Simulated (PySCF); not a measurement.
# A survey of 15N NMR shifts

PySCF calculation with GFN2-xTB structure and GIAO PBE0/pcSseg-1 shieldings; non-relativistic, one computed conformer, isolated molecule, equivalent nuclei averaged.

Shieldings were converted by a linear fit to measured shifts: 15N: δ = -148.07 − 0.921σ (rms 6.3 ppm, 71 shifts vs CH3NO2, solution or neat liquid). A few per cent of atoms miss by over 2 rms, more outside the fitted compound classes.

Problem. Give the 15N shifts of `C=Cc1nn(C)nc1C#N`, `O=Cc1ccnnn1`, `Cc1nnc(C)c(C#N)n1`, `C[C@@H]1C(=O)NC[C@H]1F`.

Solution. 
```
                                                      compound                             environment  δ (ppm)
[CH2:1]=[CH:2][c:3]1[n:4][n:5]([CH3:6])[n:7][c:8]1[C:9]#[N:10]  N7: pyridine-type nitrogen of an azole    -44.7
[CH2:1]=[CH:2][c:3]1[n:4][n:5]([CH3:6])[n:7][c:8]1[C:9]#[N:10]  N4: pyridine-type nitrogen of an azole    -68.6
[CH2:1]=[CH:2][c:3]1[n:4][n:5]([CH3:6])[n:7][c:8]1[C:9]#[N:10]                   N10: nitrile nitrogen    -89.2
[CH2:1]=[CH:2][c:3]1[n:4][n:5]([CH3:6])[n:7][c:8]1[C:9]#[N:10]          N5: pyrrole-type ring nitrogen   -143.4
                [O:1]=[CH:2][c:3]1[cH:4][cH:5][n:6][n:7][n:8]1         N7: pyridine-type ring nitrogen    103.4
                [O:1]=[CH:2][c:3]1[cH:4][cH:5][n:6][n:7][n:8]1         N6: pyridine-type ring nitrogen     30.8
                [O:1]=[CH:2][c:3]1[cH:4][cH:5][n:6][n:7][n:8]1         N8: pyridine-type ring nitrogen     13.9
[CH3:1][c:2]1[n:3][n:4][c:5]([CH3:6])[c:7]([C:8]#[N:9])[n:10]1         N4: pyridine-type ring nitrogen     54.3
[CH3:1][c:2]1[n:3][n:4][c:5]([CH3:6])[c:7]([C:8]#[N:9])[n:10]1         N3: pyridine-type ring nitrogen     21.0
[CH3:1][c:2]1[n:3][n:4][c:5]([CH3:6])[c:7]([C:8]#[N:9])[n:10]1                    N9: nitrile nitrogen    -82.9
[CH3:1][c:2]1[n:3][n:4][c:5]([CH3:6])[c:7]([C:8]#[N:9])[n:10]1        N10: pyridine-type ring nitrogen    -90.9
                                        C[C@@H]1C(=O)NC[C@H]1F                     amide-type nitrogen   -282.8
```

Problem. Order these by 15N shift, lowest first.
A. CCC(C#N)(CC)O[SiH3]
B. C#C[Si@@H](CC)S[SiH2]N
C. CNC(C)(C)C
D. C=CC[SiH2]N(C)C(C)=O

Solution. B (-376.9 ppm, nitrogen bonded to Si, 2 H), C (-330.9 ppm, amine nitrogen), D (-278.5 ppm, amide-type nitrogen), A (-111.8 ppm, nitrile nitrogen).

Timing: 8 timed runs behind this (PBE0/pcSseg-1 NMR shielding; inputs of 11 to 22 atoms) needed 16 to 95 s of wall time each (median 51 s), on one thread of Arm Neoverse N1 or Arm Neoverse V1 (where recorded). Some hosts were shared with other jobs.
